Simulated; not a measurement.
Computed with an electronic-structure code on PBE0-D4/def2-TZVP structures; ΔE is electronic, products minus reactants. CBS: MP2 limit from def2 TZ/QZ plus the TZ coupled-cluster correction, frozen cores. This one scheme is used for every species. DFT in def2-TZVPP. B3LYP here is the variant with VWN-RPA as its local correlation; programs differ in this. Each species was taken in one conformer, which may not be the lowest.

Consider the ligand exchange at a B–C bond: `CBC(C)F` + `[SiH3]N[SiH3]` → `CBN([SiH3])[SiH3]` + `CCF`.

**Question.** Is it downhill or uphill in electronic energy at CCSD(T)/CBS, and by how much? (An estimate is asked.)

**Answer.** The calculation gave: Downhill: ΔE = -119.6 kJ/mol.

**Question.** What do these levels give: B3LYP-D4, HF/def2-TZVPP, CCSD/def2-TZVPP, CCSD(T)/def2-TZVPP, HF/def2-QZVPP, MP2/def2-QZVPP? (An estimate is asked.)

**Answer.** The program gave: B3LYP-D4 -118.7, HF/def2-TZVPP -111.7, CCSD/def2-TZVPP -119.5, CCSD(T)/def2-TZVPP -122.1, HF/def2-QZVPP -112.0, MP2/def2-QZVPP -123.6 kJ/mol.

Largest T1 diagnostic among the species: 0.012.

In def2-TZVPP, CCSD(T) changes the Hartree–Fock value by −10.4 kJ/mol (the triples alone add −2.6 kJ/mol) and MP2 changes it by −13.2 kJ/mol. The D4 term adds −6.7 kJ/mol with B3LYP and −3.7 kJ/mol with PBE0; it sums over pairs of atoms, weighted by their polarisabilities, and B3LYP, whose exchange is more repulsive, gets the larger term.

Wall times of runs on species here (8 to 15 atoms): PBE0-D4/def2-TZVPP single point (4 runs), 1.6 to 9.5 s each on 2 to 4 threads, plus one NVIDIA H100 GPU for one of the runs; PBE0-D4/def2-TZVP vibrational analysis (3 runs), 30 s to 3.5 min each on 2 threads, plus one NVIDIA H100 GPU for one of the runs. They ran on AMD EPYC 7R13 or Arm Neoverse V2 (where recorded). Some hosts and some GPUs were shared, and the program was a development build.
